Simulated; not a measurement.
Pu2+, configuration [Rn] 5f6.

All-electron calculation, Dirac Kohn-Sham, PBE, spin-unpolarised, spherical densities, point nucleus; open shells fill j = l - 1/2 first. Program: a radial shooting solver on a logarithmic mesh with Libxc functionals.

Energy parts (eV):
total: -807946.37
kinetic: 1004097.84
electron-nucleus: -2097832.43
Hartree: 299346.43
exchange-correlation: -13558.21

Orbitals (lengths in bohr, moments of r in powers of bohr; r(90%) holds 90 % of the orbital's charge):
orbital,occ.,eigenvalue (eV),r(90%),<1/r>,<r>,small-component weight
1s1/2,2,-122115.4,0.0245,128.1,0.01320,1.34e-01
2s1/2,2,-23000.46,0.0866,32.51,0.05462,3.18e-02
2p1/2,2,-22186.24,0.0749,32.37,0.04412,3.19e-02
2p3/2,4,-17921.14,0.0889,23.36,0.05464,2.67e-02
3s1/2,2,-5853.524,0.210,11.79,0.1424,1.09e-02
3p1/2,2,-5484.983,0.202,11.67,0.1336,1.09e-02
3p3/2,4,-4496.559,0.229,9.287,0.1525,9.36e-03
3d3/2,4,-3921.115,0.204,9.191,0.1313,9.26e-03
3d5/2,6,-3723.181,0.211,8.722,0.1369,8.88e-03
4s1/2,2,-1517.978,0.442,5.052,0.3089,4.00e-03
4p1/2,2,-1351.156,0.445,4.934,0.3069,3.90e-03
4p3/2,4,-1090.666,0.497,4.116,0.3440,3.31e-03
4d3/2,4,-827.5119,0.503,3.938,0.3398,3.10e-03
4d5/2,6,-779.9779,0.518,3.773,0.3508,2.96e-03
4f5/2,6,-433.7817,0.523,3.515,0.3380,2.62e-03
4f7/2,8,-421.1645,0.530,3.453,0.3433,2.56e-03
5s1/2,2,-348.1133,0.903,2.254,0.6399,1.31e-03
5p1/2,2,-282.4284,0.945,2.140,0.6643,1.21e-03
5p3/2,4,-219.2721,1.06,1.833,0.7440,1.01e-03
5d3/2,4,-123.6270,1.21,1.610,0.8291,8.06e-04
5d5/2,6,-114.2617,1.25,1.547,0.8574,7.61e-04
5f5/2,6,-15.2805,2.26,0.9837,1.377,3.36e-04
5f7/2,0,-14.2631,2.36,0.9524,1.427,3.17e-04
6s1/2,2,-61.8062,2.02,0.9391,1.422,3.12e-04
6p1/2,2,-42.9940,2.30,0.8277,1.593,2.46e-04
6p3/2,4,-33.1183,2.66,0.6991,1.840,1.83e-04

The highest occupied level is 5f5/2 at -15.280 eV. The density falls to 0.001 e/bohr^3 at r = 3.76 bohr. Summed over all electrons, <r^2> = 56.91 bohr^2, which gives a Langevin (diamagnetic) susceptibility term of -45.1 x 10^-6 cm^3/mol.

Time and hardware: the calculation behind this took 0.2 s on one thread (processor not recorded).
